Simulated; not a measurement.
Nudged elastic band run: H7N3Si

Input:

```yaml
crystal:
  periodic: [false, false, false]
  atoms:
    - { symbol: Si, position_ang: [0.04432, -0.018439, 0.228441] }
    - { symbol: H, position_ang: [-0.221401, -0.252243, 1.693446] }
    - { symbol: "N", position_ang: [1.774025, 0.208391, 0.180567] }
    - { symbol: H, position_ang: [2.346399, -0.354078, 0.810791] }
    - { symbol: H, position_ang: [2.235911, 0.317021, -0.72363] }
    - { symbol: "N", position_ang: [-0.555773, 1.379876, -0.608515] }
    - { symbol: H, position_ang: [-1.561699, 1.449453, -0.758673] }
    - { symbol: H, position_ang: [-0.154339, 2.285794, -0.368995] }
    - { symbol: "N", position_ang: [-0.815821, -1.330438, -0.536375] }
    - { symbol: H, position_ang: [-0.815815, -2.237352, -0.068759] }
    - { symbol: H, position_ang: [-0.741105, -1.447985, -1.547997] }
basis:
  gaussian: { orbitals: "6-31G*" }
hamiltonian:
  xc: pbe
  dispersion: d4
neb:
  order_check: false
  images: 7
  f_tol: 0.03
  max_iterations: 60
  final_atoms:
    - { symbol: Si, position_ang: [-1.05518947, 0.05682932, 0.51566334] }
    - { symbol: H, position_ang: [1.91423078, 0.01927739, 1.63295688] }
    - { symbol: "N", position_ang: [2.23585357, -0.02979568, 0.65775533] }
    - { symbol: H, position_ang: [1.76115964, -0.85101541, 0.26120029] }
    - { symbol: H, position_ang: [1.79161344, 0.77086875, 0.19011456] }
    - { symbol: "N", position_ang: [-0.81050004, 1.34526186, -0.64072408] }
    - { symbol: H, position_ang: [-0.68288483, 1.26475483, -1.65225989] }
    - { symbol: H, position_ang: [-0.8885349, 2.31819774, -0.34748583] }
    - { symbol: "N", position_ang: [-0.90623598, -1.31843513, -0.55304733] }
    - { symbol: H, position_ang: [-1.05223089, -2.26207935, -0.19689464] }
    - { symbol: H, position_ang: [-0.77257931, -1.31386433, -1.56697764] }
  initial_path:
    images:
      - { positions_ang: [[0.04432, -0.018439, 0.228441], [-0.221401, -0.252243, 1.693446], [1.774025, 0.208391, 0.180567], [2.346399, -0.354078, 0.810791], [2.235911, 0.317021, -0.72363], [-0.555773, 1.379876, -0.608515], [-1.561699, 1.449453, -0.758673], [-0.154339, 2.285794, -0.368995], [-0.815821, -1.330438, -0.536375], [-0.815815, -2.237352, -0.068759], [-0.741105, -1.447985, -1.547997]] }
      - { positions_ang: [[0.03294354, -0.01451519, 0.17105483], [0.03580405, -0.19259212, 1.63222364], [1.81734605, 0.1575083, 0.26834696], [2.37315693, -0.49243912, 0.69419199], [2.28779827, 0.46982484, -0.44926889], [-0.63285376, 1.40571641, -0.60559929], [-1.64166657, 1.44316757, -0.79103403], [-0.20314215, 2.31641479, -0.43993464], [-0.82267024, -1.36950218, -0.55998623], [-0.9566319, -2.20662037, -0.0429714], [-0.75538222, -1.51696293, -1.57672194]] }
      - { positions_ang: [[0.02156707, -0.01059138, 0.11366867], [0.29300911, -0.13294125, 1.57100127], [1.8606671, 0.10662559, 0.35612692], [2.39991486, -0.63080025, 0.57759299], [2.33968553, 0.62262869, -0.17490778], [-0.70993453, 1.43155683, -0.60268358], [-1.72163413, 1.43688215, -0.82339505], [-0.25194531, 2.34703557, -0.51087428], [-0.82951947, -1.40856636, -0.58359747], [-1.0974488, -2.17588873, -0.0171838], [-0.76965943, -1.58594086, -1.60544688]] }
      - { positions_ang: [[0.01019061, -0.00666757, 0.0562825], [0.55021416, -0.07329037, 1.50977891], [1.90398815, 0.05574289, 0.44390688], [2.42667279, -0.76916137, 0.46099398], [2.3915728, 0.77543253, 0.09945333], [-0.78701529, 1.45739724, -0.59976786], [-1.8016017, 1.43059672, -0.85575608], [-0.30074846, 2.37765636, -0.58181393], [-0.83636871, -1.44763054, -0.6072087], [-1.2382657, -2.1451571, 0.0086038], [-0.78393665, -1.65491879, -1.63417183]] }
      - { positions_ang: [[-0.00118586, -0.00274376, -0.00110367], [0.80741921, -0.0136395, 1.44855654], [1.9473092, 0.00486018, 0.53168683], [2.45343072, -0.90752249, 0.34439498], [2.44346007, 0.92823638, 0.37381444], [-0.86409606, 1.48323766, -0.59685215], [-1.88156926, 1.42431129, -0.88811711], [-0.34955162, 2.40827714, -0.65275357], [-0.84321794, -1.48669472, -0.63081994], [-1.37908261, -2.11442546, 0.03439139], [-0.79821386, -1.72389672, -1.66289677]] }
      - { positions_ang: [[-0.26468676, 0.01214951, 0.12808809], [1.08412211, -0.00541027, 1.49465663], [2.01944529, -0.00380378, 0.56320396], [2.28036295, -0.89339572, 0.32359631], [2.28049841, 0.88889447, 0.32788947], [-0.85069705, 1.44874371, -0.60782013], [-1.58189816, 1.38442218, -1.0791528], [-0.48429744, 2.38575729, -0.57643663], [-0.85897245, -1.44462982, -0.61137678], [-1.29736968, -2.15133893, -0.02343012], [-0.79180523, -1.62138862, -1.63891699]] }
      - { positions_ang: [[-0.52818766, 0.02704278, 0.25727984], [1.360825, 0.00281895, 1.54075671], [2.09158138, -0.01246775, 0.59472108], [2.10729518, -0.87926895, 0.30279763], [2.11753675, 0.84955257, 0.2819645], [-0.83729805, 1.41424976, -0.61878811], [-1.28222705, 1.34453306, -1.2701885], [-0.61904326, 2.36323744, -0.5001197], [-0.87472696, -1.40256493, -0.59193363], [-1.21565675, -2.1882524, -0.08125163], [-0.78539659, -1.51888052, -1.6149372]] }
      - { positions_ang: [[-0.79168856, 0.04193605, 0.38647159], [1.63752789, 0.01104817, 1.5868568], [2.16371747, -0.02113171, 0.62623821], [1.93422741, -0.86514218, 0.28199896], [1.9545751, 0.81021066, 0.23603953], [-0.82389905, 1.37975581, -0.6297561], [-0.98255594, 1.30464395, -1.4612242], [-0.75378908, 2.34071759, -0.42380276], [-0.89048147, -1.36050003, -0.57249048], [-1.13394382, -2.22516587, -0.13907313], [-0.77898795, -1.41637243, -1.59095742]] }
      - { positions_ang: [[-1.05518947, 0.05682932, 0.51566334], [1.91423078, 0.01927739, 1.63295688], [2.23585357, -0.02979568, 0.65775533], [1.76115964, -0.85101541, 0.26120029], [1.79161344, 0.77086875, 0.19011456], [-0.81050004, 1.34526186, -0.64072408], [-0.68288483, 1.26475483, -1.65225989], [-0.8885349, 2.31819774, -0.34748583], [-0.90623598, -1.31843513, -0.55304733], [-1.05223089, -2.26207935, -0.19689464], [-0.77257931, -1.31386433, -1.56697764]] }
```

Launched with:

```bash
$ dft run input.yaml --threads 1 --pin off --max-ram 2048MiB --backend cpu --events-out ev --progress --plain --runs-dir out
```

Output, in part (warnings, iteration lines, the closing report on the highest movable image, with atoms numbered from 0):

```
NEB end point (image 0): max|allowed force component| = 8.023e-3 eV/Å (the criterion of neb.relax_end_points is 1.000e-2)
NEB end point (image 8): max|allowed force component| = 1.159e-2 eV/Å (the criterion of neb.relax_end_points is 1.000e-2)
NEB iter   1: max|band force component| = 1.806e1 eV/Å  barrier→ = 5.8267 eV  barrier← = 4.3196 eV  Δτ_max = 0.1952 Å  (251 SCF iters)
NEB iter   2: max|band force component| = 3.478e0 eV/Å  barrier→ = 3.1453 eV  barrier← = 1.6381 eV  Δτ_max = 0.1983 Å  (233 SCF iters)
NEB iter   3: max|band force component| = 1.581e0 eV/Å  barrier→ = 2.8928 eV  barrier← = 1.3856 eV  Δτ_max = 0.2000 Å  (216 SCF iters)
NEB iter   4: max|band force component| = 1.256e0 eV/Å  barrier→ = 3.0275 eV  barrier← = 1.5204 eV  Δτ_max = 0.1619 Å  (219 SCF iters)
NEB iter   5: max|band force component| = 1.145e0 eV/Å  barrier→ = 2.8145 eV  barrier← = 1.3074 eV  Δτ_max = 0.2000 Å  (196 SCF iters)
NEB iter   6: max|band force component| = 5.433e-1 eV/Å  barrier→ = 2.5045 eV  barrier← = 0.9973 eV  Δτ_max = 0.0865 Å  (197 SCF iters)
NEB iter   7: max|band force component| = 1.943e0 eV/Å  barrier→ = 2.3323 eV  barrier← = 0.8251 eV  CI = image 5  Δτ_max = 0.2000 Å  (203 SCF iters)
NEB iter   8: max|band force component| = 1.672e0 eV/Å  barrier→ = 2.9568 eV  barrier← = 1.4496 eV  CI = image 5  Δτ_max = 0.1000 Å  (212 SCF iters)
NEB iter   9: max|band force component| = 1.895e0 eV/Å  barrier→ = 3.0825 eV  barrier← = 1.5753 eV  CI = image 5  Δτ_max = 0.0982 Å  (201 SCF iters)
NEB iter  10: max|band force component| = 5.301e-1 eV/Å  barrier→ = 2.9781 eV  barrier← = 1.4710 eV  CI = image 5  Δτ_max = 0.0616 Å  (202 SCF iters)
NEB iter  11: max|band force component| = 2.893e-1 eV/Å  barrier→ = 2.9426 eV  barrier← = 1.4354 eV  CI = image 5  Δτ_max = 0.1336 Å  (209 SCF iters)
NEB iter  12: max|band force component| = 3.004e-1 eV/Å  barrier→ = 2.9200 eV  barrier← = 1.4129 eV  CI = image 5  Δτ_max = 0.0606 Å  (199 SCF iters)
NEB iter  13: max|band force component| = 1.390e-1 eV/Å  barrier→ = 2.9186 eV  barrier← = 1.4115 eV  CI = image 5  Δτ_max = 0.0541 Å  (209 SCF iters)
NEB iter  14: max|band force component| = 8.073e-2 eV/Å  barrier→ = 2.9169 eV  barrier← = 1.4097 eV  CI = image 5  Δτ_max = 0.0687 Å  (210 SCF iters)
NEB iter  15: max|band force component| = 9.347e-2 eV/Å  barrier→ = 2.9121 eV  barrier← = 1.4049 eV  CI = image 5  Δτ_max = 0.0342 Å  (199 SCF iters)
NEB iter  16: max|band force component| = 8.438e-2 eV/Å  barrier→ = 2.9107 eV  barrier← = 1.4035 eV  CI = image 5  Δτ_max = 0.0346 Å  (207 SCF iters)
NEB iter  17: max|band force component| = 1.239e-1 eV/Å  barrier→ = 2.9102 eV  barrier← = 1.4030 eV  CI = image 5  Δτ_max = 0.0171 Å  (208 SCF iters)
NEB iter  18: max|band force component| = 4.201e-2 eV/Å  barrier→ = 2.9100 eV  barrier← = 1.4029 eV  CI = image 5  Δτ_max = 0.0342 Å  (210 SCF iters)
NEB iter  19: max|band force component| = 5.314e-2 eV/Å  barrier→ = 2.9100 eV  barrier← = 1.4028 eV  CI = image 5  Δτ_max = 0.0342 Å  (204 SCF iters)
NEB iter  20: max|band force component| = 5.323e-2 eV/Å  barrier→ = 2.9099 eV  barrier← = 1.4028 eV  CI = image 5  Δτ_max = 0.0342 Å  (210 SCF iters)
NEB iter  21: max|band force component| = 4.002e-2 eV/Å  barrier→ = 2.9099 eV  barrier← = 1.4027 eV  CI = image 5  Δτ_max = 0.0342 Å  (196 SCF iters)
NEB iter  22: max|band force component| = 2.679e-2 eV/Å  barrier→ = 2.9098 eV  barrier← = 1.4027 eV  CI = image 5  Δτ_max = 0.0000 Å  (410 SCF iters)
Total energy: -12450.70665368 eV, -457.5550301305 hartree
Atom 0 at    -0.271484     0.050818     0.366400 Å, force    -0.007333    -0.001849    -0.000777 eV/Å
Atom 1 at     0.884023    -0.230284     1.552522 Å, force    -0.000702    -0.000493    -0.000155 eV/Å
Atom 2 at     1.646427     0.040649     0.400937 Å, force     0.003241    -0.004625     0.000494 eV/Å
Atom 3 at     2.188069    -0.658348    -0.129156 Å, force     0.003882     0.000266    -0.001501 eV/Å
Atom 4 at     2.188883     0.894953     0.578381 Å, force    -0.003218     0.000426    -0.001506 eV/Å
Atom 5 at    -0.632887     1.292570    -0.859457 Å, force     0.001932     0.001099     0.000260 eV/Å
Atom 6 at    -1.636978     1.432180    -1.020119 Å, force     0.000938    -0.001524    -0.000139 eV/Å
Atom 7 at    -0.227812     2.213968    -0.665114 Å, force    -0.000726     0.001491    -0.000197 eV/Å
Atom 8 at    -0.622726    -1.450579    -0.459805 Å, force    -0.000167     0.006508     0.003896 eV/Å
Atom 9 at    -1.188783    -2.158754     0.004158 Å, force     0.001783    -0.000467    -0.000711 eV/Å
Atom 10 at    -0.792030    -1.427173    -1.468447 Å, force     0.000369    -0.000832     0.000335 eV/Å
Dipole moment:     0.118267     0.120685    -0.200795 e Å
```

The forces met the threshold. Beside the main top the profile has a ripple of under 15 meV (maxima at images 2, 5), which may be a very shallow well or noise. Neighbouring images differ by up to 2.2 eV, so the band resolves the path poorly. A vibrational analysis at the climbing image gives one clearly imaginary mode, 1366i cm⁻¹: a first-order saddle point. The orbitals stay closed-shell, which can raise the energy where a bond breaks towards radicals; this wasn't checked here.

Final band (atoms are numbered from 1 in the order of the input):

| image | path coordinate (Å) | energy (eV) | Si1–H2 (Å) | Si1–N3 (Å) | H2–N3 (Å) |
| --- | --- | --- | --- | --- | --- |
| 0 | 0.00 | 0.00 | 1.51 | 1.75 | 2.55 |
| 1 | 0.89 | 0.11 | 1.51 | 1.75 | 2.62 |
| 2 | 1.78 | 0.14 | 1.51 | 1.75 | 2.77 |
| 3 | 2.66 | 0.14 | 1.51 | 1.75 | 2.71 |
| 4 | 3.55 | 0.73 | 1.51 | 1.74 | 2.30 |
| 5 | 4.43 | 2.91 | 1.68 | 1.92 | 1.41 |
| 6 | 5.33 | 2.02 | 2.16 | 2.72 | 1.04 |
| 7 | 6.23 | 1.59 | 2.66 | 3.13 | 1.03 |
| 8 | 7.13 | 1.51 | 3.17 | 3.30 | 1.03 |

Time of the run: 6.8 min on 1 thread of Arm Neoverse V1, on a shared host, peak memory 0.12 GiB.
